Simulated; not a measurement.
Isolated molecules relaxed with PBE0-D4/def2-TZVP; ΔE leaves out vibrations. CCSD(T)/CBS is the MP2 limit (def2-TZVPP, def2-QZVPP) plus CCSD(T) − MP2 in def2-TZVPP, frozen cores. This one scheme is used for every species. DFT in def2-TZVPP. B3LYP here is the variant with VWN-RPA as its local correlation; programs differ in this. One conformer a species, not always the lowest.

`C#CCCCCC` + CH₃OH → `CCCO` + `C#CCCC`  (formal exchange of groups at a C–C bond)

```
             level  ΔE (kcal/mol)  difference from CCSD(T)/CBS
            PBE-D4           -3.2                         -0.4
        r2SCAN0-D4           -3.4                         -0.6
           ωB97X-V           -3.1                         -0.3
           ωB97M-V           -3.1                         -0.3
            r2SCAN           -4.0                         -1.2
             B3LYP           -4.7                         -1.9
           r2SCANh           -4.0                         -1.2
     HF/def2-TZVPP           -4.8                         -2.0
SCS-MP2/def2-TZVPP           -2.7                          0.1
    CCSD/CBS(def2)           -3.0                         -0.2
       CCSD(T)/CBS           -2.8                            0
```

Largest T1 diagnostic among the species: 0.010.

Leaving LDA and LC-ωPBE aside and taking each functional with its dispersion term where it has one, the values, not all of them listed here, spread over 1.2 kcal/mol, from B2PLYP to revPBE-D4. LDA lies +0.8 kcal/mol from PBE without D4. In def2-TZVPP, CCSD(T) changes the Hartree–Fock value by +2.0 kcal/mol (the triples alone add +0.2 kcal/mol) and MP2 changes it by +2.5 kcal/mol. The D4 term adds +1.7 kcal/mol with B3LYP and +1.0 kcal/mol with PBE0; it sums over pairs of atoms, weighted by their polarisabilities, and B3LYP, whose exchange is more repulsive, gets the larger term.

CCSD(T)/CBS has its own doubt, a few kJ/mol and more with outer-core shells, so smaller differences from it don't rank the levels.

Wall-clock times of runs on species here (6 to 19 atoms): revPBE-D4/def2-TZVPP single point (4 runs), 1.1 to 15 s each on 2 to 4 threads, plus one NVIDIA H100 GPU for one of the runs; wB97X-V/def2-TZVPP single point (4 runs), 4 to 31 s each on 2 to 4 threads, plus one NVIDIA H100 GPU for one of the runs; PBE0-D4/def2-TZVP relaxation (4 runs), 6 to 27 s each on 2 to 4 threads, plus one NVIDIA H100 GPU for one of the runs; PBE0-D4/def2-TZVP vibrational analysis (3 runs), 29 s to 2.6 min each on 2 to 4 threads. They ran on AMD EPYC 7R13 or Arm Neoverse V1 (where recorded). Some hosts and some GPUs were shared, and the program was a development build.
